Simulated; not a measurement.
Two isomers of C2H6AlClO: A = `C[CH2][Al]([OH])[Cl]`, B = `C[O][AlH][CH2]Cl`.

Isolated molecules relaxed with PBE0-D4/def2-TZVP; ΔE leaves out vibrations. CCSD(T)/CBS is the MP2 limit (def2-TZVPP, def2-QZVPP) plus CCSD(T) − MP2 in def2-TZVPP, frozen cores. DFT in def2-TZVPP. B3LYP here is the variant with VWN-RPA as its local correlation; programs differ in this. Each species was taken in one conformer, which may not be the lowest. Close contacts that the SMILES don't draw, and that count in the energies: Cl···Al 2.55 Å in `C[O][AlH][CH2]Cl`.

Task: Which is lower in electronic energy at CCSD(T)/CBS, and by how much? (Best estimate.)

Result: The calculation gave: A, by 288.4 kJ/mol.

Task: Give E(B) − E(A) in kJ/mol with B3LYP, CCSD/def2-TZVPP, B3LYP-D4, PBE0-D4, B2PLYP, MP2/def2-TZVPP, ωB97M-V. (Best estimate.)

Result: The calculation gave: B3LYP 277.3, CCSD/def2-TZVPP 286.8, B3LYP-D4 276.2, PBE0-D4 281.7, B2PLYP 283.6, MP2/def2-TZVPP 296.5, ωB97M-V 282.0. None reverses the order clearly.

Largest T1 diagnostic: 0.011.

From PBE to PBE0 (25 % exact exchange), in def2-TZVPP and without D4, E(B) − E(A) moves by +8.4 kJ/mol.

Wall times of runs on species here (11 atoms): PBE0-D4/def2-TZVPP single point (2 runs), 3 to 3.2 s each; CCSD(T)/def2-TZVPP single point (2 runs), 2.5 min each. They ran on 4 threads of Arm Neoverse V1 or Arm Neoverse V2. The hosts were shared with other jobs. The program was a development build.
